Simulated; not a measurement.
Ds, configuration [Rn] 5f14 6d9 7s1 (a chosen configuration; the ground configuration is not known).

All-electron calculation, scalar-relativistic Kohn-Sham, r2SCAN, spin-unpolarised, spherical densities, finite nucleus; meta-GGA in the generalised Kohn-Sham scheme; Fermi nuclear charge, rms radius 6.05 fm (estimated from 0.836 A^(1/3) + 0.57 fm); hard spherical wall at 5 bohr. Program: a radial shooting solver on a logarithmic mesh with Libxc functionals.

Energy parts (eV):
| part | energy |
|---|---|
| total | -1215802.98 |
| kinetic | 1584252.63 |
| electron-nucleus | -3218451.34 |
| Hartree | 436326.48 |
| exchange-correlation | -17930.75 |

Orbitals (lengths in bohr, moments of r in powers of bohr; <r^-3> diverges for s and p1/2):
1s: occ. 2; eigenvalue (eV) -183099.5; <r^4> 6.992e-08
2s: occ. 2; eigenvalue (eV) -36977.64; <r^4> 8.616e-06
2p: occ. 6; eigenvalue (eV) -28142.48; <r^-3> 106500; <r^4> 0.00001010
3s: occ. 2; eigenvalue (eV) -9871.535; <r^4> 0.0003056
3p: occ. 6; eigenvalue (eV) -7502.603; <r^-3> 27840; <r^4> 0.0004421
3d: occ. 10; eigenvalue (eV) -6003.043; <r^-3> 2503; <r^4> 0.0003559
4s: occ. 2; eigenvalue (eV) -2791.780; <r^4> 0.005723
4p: occ. 6; eigenvalue (eV) -2023.246; <r^-3> 8027; <r^4> 0.009099
4d: occ. 10; eigenvalue (eV) -1449.825; <r^-3> 679.6; <r^4> 0.01111
4f: occ. 14; eigenvalue (eV) -910.0295; <r^-3> 158.8; <r^4> 0.01029
5s: occ. 2; eigenvalue (eV) -704.1912; <r^4> 0.08553
5p: occ. 6; eigenvalue (eV) -451.9881; <r^-3> 2224; <r^4> 0.1533
5d: occ. 10; eigenvalue (eV) -244.9196; <r^-3> 165.9; <r^4> 0.2677
5f: occ. 14; eigenvalue (eV) -54.3748; <r^-3> 27.26; <r^4> 0.7581
6s: occ. 2; eigenvalue (eV) -117.5838; <r^4> 1.621
6p: occ. 6; eigenvalue (eV) -51.9183; <r^-3> 413.2; <r^4> 4.366
6d: occ. 9; eigenvalue (eV) -4.0499; <r^-3> 15.32; <r^4> 26.08
6f: occ. 0; eigenvalue (eV) 18.6924; <r^-3> 0.5846; <r^4> 122.4
7s: occ. 1; eigenvalue (eV) -6.2378; <r^4> 57.68
7p: occ. 0; eigenvalue (eV) 4.7587; <r^-3> 57.51; <r^4> 104.8
7d: occ. 0; eigenvalue (eV) 18.4448; <r^-3> 8.319; <r^4> 144.1

The highest occupied level is 6d at -4.050 eV. The density falls to 0.001 e/bohr^3 at r = 4.14 bohr.

Run time: the calculation behind this took 0.17 s of wall time on one thread (processor not recorded).
